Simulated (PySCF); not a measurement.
Compound: (methylsulfonyl)acetonitrile, C₃H₅NO₂S.
Numbering: `[CH3:1][S:2](=[O:3])(=[O:4])[CH2:5][C:6]#[N:7]` (hydrogens: H8, H9, H10 on C1; H11, H12 on C5)

Computed geometry: GFN2-xTB, gas phase.

(1) List the bond lengths, angles and torsions at this level.

Answers

(1) 
| bond | length (pm) |
| --- | --- |
| C1–S2 | 180.7 |
| S2=O3, S2=O4 | 143.2 |
| S2–C5 | 185.1 |
| C5–C6 | 142.2 |
| C6≡N7 | 114.4 |
| C1–H8, C1–H9, C1–H10 | 108.3 |
| C5–H11, C5–H12 | 108.8 |

Bonds in one row agree within 1 pm and their mean is given. A selection of angles:
| angle | degrees |
| --- | --- |
| S2–C1–H8 | 108.1 |
| H8–C1–H9 | 111.9 |
| H9–C1–H10 | 110.4 |
| C1–S2–O3 | 109.2 |
| C1–S2–C5 | 103.9 |
| O3–S2–O4 | 118.4 |
| O3–S2–C5 | 106.4 |
| O4–S2–C5 | 108.2 |
| S2–C5–C6 | 108.3 |
| S2–C5–H11 | 106.4 |
| S2–C5–H12 | 107.1 |
| C6–C5–H11 | 111.7 |
| H11–C5–H12 | 110.8 |
| C5–C6–N7 | 177.5 |

Torsions: C1–S2–C5–C6 -49° (synclinal). The mirror-image conformer, all signs reversed, is as good.

The C–S distances run from 1.807 Å (C1–S2, drawn single) to 1.851 Å (S2–C5, drawn single), a spread of 0.044 Å. Of the pairs four or more bonds apart, C6···H8 is among the closest relative to their van der Waals radii: 2.68 Å, 92 % of the sum of Bondi's values. S2 (sulfonyl sulfur) is distorted tetrahedral (angles from 103.9° to 118.4°).

Point group: C1 (no symmetry element, even within 0.4 Å). No GFN2-xTB frequencies stand behind this structure, so it isn't proved a minimum. The numbers are those of one conformer.

Run time: the PBE0/pcSseg-1 NMR shielding run behind this (12 atoms in its input) took 20 s on one thread of Arm Neoverse V1, with a peak memory of 0.71 GiB. The host was shared, so the time is rough.
